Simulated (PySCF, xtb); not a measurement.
Precursor series Zr OCH3-H. Gas-phase values, no solvent. One relaxed conformer stands for each flexible species; it need not be the lowest.

Quantity: redistribution energy (mixed species minus the weighted end members), in kcal/mol.

Level 1: B3LYP/6-311+G** (LANL2DZ on Zr) // BP86-D3(BJ)/def2-SVP (PySCF)
Level 2: B3LYP/LANL2DZ // BP86-D3(BJ)/def2-SVP (PySCF)
Level 3: PBE/6-31G* (LANL2DZ on Zr) // BP86-D3(BJ)/def2-SVP (PySCF)
Level 4: GFN2-xTB (xtb)

```tsv
species	level 1	level 2	level 3	level 4
3 of 4 OCH3 replaced by H: [Zr(OCH3)(H)3]	-5.36	-7.97	-8.91	-2.95
1 of 4 OCH3 replaced by H: [Zr(OCH3)3(H)]	-7.01	-9.26	-10.2	-4.01
2 of 4 OCH3 replaced by H: [Zr(OCH3)2(H)2]	-8.08	-10.9	-12.3	-3.60
```
